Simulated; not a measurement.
Reactions of AlClH5NOSi (`N[SiH2][Al]([OH])[Cl]`).

Gas-phase electronic energies from the program, PBE0-D4/def2-TZVP geometries. CBS: MP2 limit from def2 TZ/QZ plus the TZ coupled-cluster correction, frozen cores. This one scheme is used for every species, atoms too. DFT in def2-TZVPP. No spin–orbit coupling; open shells (•) take unrestricted orbitals. Spin–orbit coupling would lower the free atoms: a little for Al, Cl, O, Si. One conformer a species, not always the lowest.

```
                                                                                 reaction  ωB97M-V (kJ/mol)  PBE-D4 (kJ/mol)  CCSD/CBS(def2) (kJ/mol)  CCSD(T)/CBS(def2) (kJ/mol)
`N[SiH2][Al]([OH])[Cl]` + `N[Si](F)(Cl)Cl` → `N[SiH2][Si](N)(Cl)Cl` + `[OH][Al]([F])[Cl]`               -25              -26                      -28                         -29
                     `N[SiH2][Al]([OH])[Cl]` + `CC=O` → `CC(=O)[SiH2]N` + `[OH][AlH][Cl]`                 5               22                       11                          11
                 `N[SiH2][Al]([OH])[Cl]` + `N=C(F)S` → `N=C(F)S[SiH2]N` + `[OH][AlH][Cl]`               -80              -59                      -73                         -73
                         `N[SiH2][Al]([OH])[Cl]` + `OCO` → `N[SiH2]OCO` + `[OH][AlH][Cl]`              -114              -82                     -110                        -108
         `N[SiH2][Al]([OH])[Cl]` + `N[SiH](O)Cl` → `N[SiH2]O[SiH](N)Cl` + `[OH][AlH][Cl]`              -138             -105                     -135                        -132
                               `N[SiH2][Al]([OH])[Cl]` → Al• + Cl• + 5 H• + N• + O• + Si•              3370             3384                     3325                        3376
                               `N[SiH2][Al]([OH])[Cl]` + H₂ → `[OH][AlH][Cl]` + `N[SiH3]`               -28               -3                      -27                         -21
                       `N[SiH2][Al]([OH])[Cl]` + CH₃OH → `C[O][Al]([OH])[Cl]` + `N[SiH3]`              -133             -104                     -133                        -130
                         `N[SiH2][Al]([OH])[Cl]` + H₂S → `[OH][Al]([SH])[Cl]` + `N[SiH3]`              -115              -94                     -113                        -112
                                     `N[SiH2][Al]([OH])[Cl]` → `[OH][AlH][Cl]` + `N[SiH]`               138              159                      149                         151
```

Largest T1 diagnostic: 0.018, for Al•.

Wall-clock times of runs on species here (2 to 13 atoms): PBE-D4/def2-TZVPP single point (20 runs), 0.1 to 9.5 s each on 2 to 4 threads, plus one NVIDIA H100 GPU for 2 of the runs; B97M-V/def2-TZVPP single point (14 runs), 0.15 to 12 s each on 2 to 4 threads; CCSD(T)/def2-TZVPP single point (20 runs), 0.1 s to 6.7 min each on 2 to 4 threads, plus one NVIDIA H100 GPU for 3 of the runs; PBE0-D4/def2-TZVP vibrational analysis (14 runs), 0.15 s to 6.3 min each on 2 to 4 threads. They ran on various AMD EPYC, Arm Neoverse and Intel Xeon processors (where recorded). Some hosts and some GPUs were shared, and the program was a development build.
